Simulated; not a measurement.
Trial structure: C5H10Si (intended: SMILES C#C[Si](C)(C)C), all coordinates scaled by 1.40.

```xyz
16

C     -1.6948    -1.4278    -1.4040
Si    -0.0272     0.0119     0.0017
C      0.0293     2.4486    -0.9411
C     -0.8057     0.0604     2.4959
C      2.2977    -1.0052    -0.1402
C      3.8408    -1.6803    -0.2344
H     -3.1152    -0.8058    -1.3168
H     -1.7285    -2.8758    -0.8434
H     -1.2322    -1.4564    -2.8862
H     -1.3916     3.0695    -0.8541
H      0.4918     2.4197    -2.4234
H      1.0202     3.3042    -0.1055
H      0.1853     0.9162     3.3311
H     -2.2264     0.6820     2.5818
H     -0.8395    -1.3878     3.0559
H      5.1960    -2.2732    -0.3171
```
Charge 0, spin multiplicity 1.

Level of theory: PBE0/def2-TZVP, restricted.

After 15 energy evaluations the energy has fallen by 701.2 kcal/mol and the intended bonds are there. Against the start: Newly counted as bonds are all the Si–C and C–H bonds, among them C1–Si2 (2.61 → 1.87 Å), C1–H7 (1.55 → 1.09 Å), C1–H8 (1.55 → 1.09 Å), C1–H9 (1.55 → 1.09 Å), Si2–C3 (2.61 → 1.87 Å), Si2–C4 (2.61 → 1.87 Å), Si2–C5 (2.54 → 1.84 Å), C3–H10 (1.55 → 1.09 Å). The end point (C3v): minimum.

Final geometry:
Bonds (Å): C1–Si2 1.870, C1–H7 1.094, C1–H8 1.093, C1–H9 1.093, Si2–C3 1.870, Si2–C4 1.870, Si2–C5 1.842, C3–H10 1.094, C3–H11 1.093, C3–H12 1.093, C4–H13 1.093, C4–H14 1.094, C4–H15 1.093, C5–C6 1.207, C6–H16 1.066; angles (°): Si2–C1–H7 110.7, Si2–C1–H8 111.0, Si2–C1–H9 111.0, H7–C1–H8 108.1, H7–C1–H9 108.1, H8–C1–H9 107.9, C1–Si2–C3 110.8, C1–Si2–C4 110.8, C1–Si2–C5 108.1, C3–Si2–C4 110.8, C3–Si2–C5 108.1, C4–Si2–C5 108.1, Si2–C3–H10 110.7, Si2–C3–H11 111.0, Si2–C3–H12 111.0, H10–C3–H11 108.1, H10–C3–H12 108.1, H11–C3–H12 107.9, Si2–C4–H13 111.0, Si2–C4–H14 110.7, Si2–C4–H15 111.0, H13–C4–H14 108.1, H13–C4–H15 107.9, H14–C4–H15 108.1, Si2–C5–C6 180.0, C5–C6–H16 180.0.

Bonds are judged by distance (1.2 times the sum of covalent radii, 1.32 for bridging hydrogen, 1.5 where pieces are held stiffly; atoms across a flat four-ring of two O, N, S or halogen bridges, and doubly bridged s-block atoms, are not joined).
